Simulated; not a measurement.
Stepwise reaction of `[OH][Ga]([OH])[OH]` with methanol, as a gas-phase model of exchange steps in deposition or etching. ΔE in kJ/mol.

Program: an electronic-structure code. Geometries: PBE0-D4/def2-TZVP. ΔE: electronic, gas phase. CCSD(T)/CBS is the MP2 limit (def2-TZVPP, def2-QZVPP) plus CCSD(T) − MP2 in def2-TZVPP, frozen cores. This one scheme is used for every species. Functionals use def2-TZVPP. B3LYP here is the variant with VWN-RPA as its local correlation; programs differ in this. For Ga outer-core shells are correlated without core-valence functions, which leaves a few kJ/mol of doubt a bond. Scalar relativity is left out up to krypton. Each species was taken in one conformer, which may not be the lowest.

| step | reaction | PBE-D4 | B3LYP-D4 | ωB97M-V | CCSD(T)/CBS |
| --- | --- | --- | --- | --- | --- |
| 1 | `[OH][Ga]([OH])[OH]` + CH₃OH → `C[O][Ga]([OH])[OH]` + H₂O | 5.6 | 4.2 | 6.4 | 2.6 |
| 2 | `C[O][Ga]([OH])[OH]` + CH₃OH → `C[O][Ga]([OH])[O]C` + H₂O | 5.5 | 4.0 | 6.3 | 2.6 |
| 3 | `C[O][Ga]([OH])[O]C` + CH₃OH → `C[O][Ga]([O]C)[O]C` + H₂O | 5.5 | 3.8 | 6.3 | 2.7 |

Problem. By hand: ΔE of the 3 steps together at CCSD(T)/CBS.

Solution. (2.6) + (2.6) + (2.7) = 7.9 kJ/mol, or 2.6 kJ/mol a step.

In ΔE the steps differ by no more than 0.1 kJ/mol. PBE-D4 differs from CCSD(T)/CBS by 2.8 to 3.0 kJ/mol a step. Isolated molecules leave out the surface, adducts and barriers. Largest T1 diagnostic: 0.014.

Wall times of runs on species here (3 to 16 atoms): PBE-D4/def2-TZVPP single point (6 runs), 0.25 to 7.5 s each on 2 threads, plus one NVIDIA H100 GPU for 2 of the runs; PBE0-D4/def2-TZVP vibrational analysis (4 runs), 0.8 s to 2.2 min each on 2 threads, plus one NVIDIA H100 GPU for one of the runs. The processor was AMD EPYC 7R13 (where recorded). Some hosts and some GPUs were shared with other jobs. The program was a development build.
